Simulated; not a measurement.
Reaction (ligand exchange at the Al–O bond): `[CH3][Al]([NH2])[OH]` + H₂S → `[CH3][Al]([NH2])[SH]` + H₂O

Gas-phase electronic energies from the program, PBE0-D4/def2-TZVP geometries. CCSD(T)/CBS adds triple-zeta CCSD(T) − MP2 to the extrapolated MP2 energy (def2 sets, frozen cores). This one scheme is used for every species. Functionals use def2-TZVPP. HSE06 is defined as in plane-wave codes. One conformer a species, not always the lowest.

**Question.** Is it downhill or uphill in electronic energy at CCSD(T)/CBS, and by how much? (An estimate is asked.)

**Answer.** Computed: Uphill: ΔE = +0.19 eV.

**Question.** What do these levels give: B97M-V, PBE, PBE0, HSE06, HF/def2-TZVPP, CCSD/def2-TZVPP? (Estimate.)

**Answer.** Computed: B97M-V 0.22, PBE 0.17, PBE0 0.15, HSE06 0.15, HF/def2-TZVPP 0.29, CCSD/def2-TZVPP 0.25 eV.

Largest T1 diagnostic among the species: 0.011.

In def2-TZVPP, CCSD(T) changes the Hartree–Fock value by −0.06 eV (the triples alone add −0.02 eV) and MP2 changes it by −0.08 eV. At CCSD(T), def2-SVP lies +0.09 eV from the extrapolated value and def2-TZVPP +0.04 eV.

Wall-clock times of runs on species here (3 to 10 atoms): PBE0-D4/def2-TZVPP single point (4 runs), 0.2 to 4.9 s each; PBE0-D4/def2-TZVP vibrational analysis (4 runs), 0.8 s to 3.5 min each. They ran on 2 threads (processor not recorded). The program was a development build.
